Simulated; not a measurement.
Q: The einsteinium ion Es7+, 92 electrons, occupied as [Rn] 5f6. Calculated with a radial shooting solver on a logarithmic mesh with Libxc functionals: scalar-relativistic Kohn-Sham, r2SCAN, spin-polarised, spherical densities, finite nucleus; open shells are filled with parallel spins first (spin-orbit coupling, left out, can overturn this in heavy ions); meta-GGA in the generalised Kohn-Sham scheme; Fermi nuclear charge, rms radius 5.85 fm (estimated from 0.836 A^(1/3) + 0.57 fm). Some entries of the table are withheld. Estimate them.

| orbital | occ. | eigenvalue (eV) | <r> (bohr) | <1/r> (bohr^-1) |
|---|---|---|---|---|
| 1s down | 1 | -139246.4 | 0.01220 | 140.8 |
| 1s up | 1 | -139246.4 | 0.01220 | 140.8 |
| 2s up | 1 | -26926.60 | 0.05114 | 33.28 |
| 2s down | 1 | -26926.60 | 0.05114 | 33.28 |
| 2p up | 3 | -21763.51 | 0.04873 | 26.56 |
| 2p down | 3 | -21763.49 | 0.04873 | 26.56 |
| 3s up | 1 | -7056.128 | 0.1321 | 12.18 |
| 3s down | 1 | -7054.624 | 0.1321 | 12.18 |
| 3p up | 3 | -5642.834 | 0.1381 | 10.32 |
| 3p down | 3 | -5641.232 | 0.1381 | 10.32 |
| 3d up | 5 | -4548.887 | 0.1263 | 9.471 |
| 3d down | 5 | -4547.658 | 0.1263 | 9.472 |
| 4s up | 1 | -1963.383 | 0.2839 | 5.334 |
| 4s down | 1 | -1962.718 | 0.2840 | 5.331 |
| 4p up | 3 | -1501.582 | 0.3088 | 4.602 |
| 4p down | 3 | -1501.185 | 0.3089 | 4.600 |
| 4d up | 5 | -1082.786 | 0.3194 | 4.149 |
| 4d down | 5 | -1082.254 | 0.3194 | 4.148 |
| 4f up | 7 | -657.7266 | 0.3099 | 3.807 |
| 4f down | 7 | -656.5049 | 0.3098 | 3.806 |
| 5s up | 1 | -536.7903 | 0.5790 | 2.449 |
| 5s down | 1 | -532.6675 | 0.5767 | 2.464 |
| 5p up | 3 | -389.6639 | 0.6527 | 2.097 |
| 5p down | 3 | -384.0834 | 0.6501 | 2.110 |
| 5d up | 5 | -245.2647 | 0.7459 | 1.782 |
| 5d down | 5 | -238.8110 | 0.7444 | 1.790 |
| 6s up | 1 | (1) | 1.192 | 1.125 |
| 6s down | 1 | (2) | 1.209 | 1.104 |
| 6p up | 3 | -116.2810 | 1.402 | 0.9329 |
| 6p down | 3 | -113.4590 | 1.423 | 0.9134 |
| 5f up | 6 | -109.0860 | 0.9565 | 1.351 |
| 5f down | 0 | -102.8749 | 0.9700 | 1.338 |

A: 
(1) 6s up eigenvalue (eV): -157.9381
(2) 6s down eigenvalue (eV): -153.5911

The run behind this took 0.23 s of wall time on one thread (processor not recorded).
